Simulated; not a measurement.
Species: Rg I. Configuration: [Rn] 5f14 6d10 7d1 (a chosen configuration; the ground configuration is not known).

All-electron calculation, scalar-relativistic Kohn-Sham, PBE, spin-unpolarised, spherical densities, finite nucleus; Fermi nuclear charge, rms radius 6.05 fm (estimated from 0.836 A^(1/3) + 0.57 fm). Program: a radial shooting solver on a logarithmic mesh with Libxc functionals.

Energy parts (eV):
| part | energy |
|---|---|
| total | -1245757.86 |
| kinetic | 1635518.24 |
| electron-nucleus | -3307909.09 |
| Hartree | 444884.61 |
| exchange-correlation | -18251.62 |

Orbitals (lengths in bohr, moments of r in powers of bohr; <r^-3> diverges for s and p1/2; r(90%) holds 90 % of the orbital's charge):
orbital  occ.  eigenvalue (eV)  <r^-3>  r(90%)   <1/r>      <r^4>
1s          2        -187486.2       -  0.0190   182.7  6.596e-08
2s          2        -37992.93       -  0.0663   43.15  8.079e-06
2p          6        -28738.17  111200  0.0692   30.99  9.642e-06
3s          2        -10153.69       -   0.161   15.41  0.0002874
3p          6        -7681.204   29140   0.178   12.12  0.0004212
3d         10        -6148.984    2592   0.169   10.92  0.0003394
4s          2        -2881.963       -   0.333   6.739   0.005375
4p          6        -2081.646    8422   0.376   5.502   0.008655
4d         10        -1498.496   705.6   0.397   4.924    0.01054
4f         14        -952.9003   165.5   0.390   4.566   0.009657
5s          2        -738.6101       -   0.649   3.186    0.07850
5p          6        -473.2968    2383   0.754   2.612     0.1429
5d         10        -262.1963   175.5   0.868   2.227     0.2478
6s          2        -131.6602       -    1.34   1.435      1.429
5f         14         -68.9588   29.27    1.10   1.779     0.6564
6p          6         -62.0138   456.0    1.71   1.096      3.800
6d         10         -12.0243   17.51    2.74  0.7197      25.42
7d          1          -0.7208  0.1639    15.4  0.1121      23710

The highest occupied level is 7d at -0.721 eV. The electron density at the nucleus is 3.697e+07 e/bohr^3 (large components only). The density falls to 0.001 e/bohr^3 at r = 4.05 bohr. Summed over all electrons, <r^2> = 191.6 bohr^2, which gives a Langevin (diamagnetic) susceptibility term of -152 x 10^-6 cm^3/mol.

Run on one thread of a shared host, so times are rough (Arm Neoverse N1): 0.27 s of CPU time, 0.27 s wall, 16 iterations on 2440 mesh points.
